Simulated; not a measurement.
These are CAM-B3LYP/cc-pVTZ // B3LYP-D3(BJ)/def2-TZVP run with values and carry that method's errors.

Input:
```yaml
crystal:
  periodic: [false, false, false]
  atoms:
    - { symbol: C, position_ang: [0.001667, -0.045855, 0.00244] }
    - { symbol: N, position_ang: [-0.049377, 1.35865, -0.072293] }
    - { symbol: H, position_ang: [0.93869, -0.428181, -0.430041] }
    - { symbol: H, position_ang: [-0.054146, -0.385635, 1.047743] }
    - { symbol: H, position_ang: [-0.836834, -0.498981, -0.547849] }
basis:
  gaussian: { orbitals: cc-pVTZ }
hamiltonian:
  xc: cam_b3lyp
magnetization:
  spin_polarized: true
  initial_magnetization: 2
```

Output:

```
WARN dft: RAYON_NUM_THREADS=2 ignored (pool sized by the plan → 2); use --threads N
Functional definition: CAM-B3LYP
519 factors; their error is unknown
138 factors; integrals over basis functions are off by at most 1.1e-5 eV
mean field evaluation 1: about -2570.3241 eV, gradient 2.1e1 eV
mean field evaluation 2: about -2571.3344 eV, gradient 1.6e1 eV
mean field evaluation 4: about -2572.4254 eV, gradient 5.0e-1 eV
mean field evaluation 8: about -2572.4195 eV, gradient 2.1e-2 eV
mean field -2572.41946852 eV, -94.5346718194 hartree, gradient 6.5e-5 eV, S^2 2.007919; 0 other end points of the search recorded, 0 dependent functions left out
reference -2572.41955192 eV, -94.5346748843 hartree; 9, 7 occupied and 93, 95 virtual orbitals, 519 factors
Total energy: -2572.41955192 eV, -94.5346748843 hartree
```
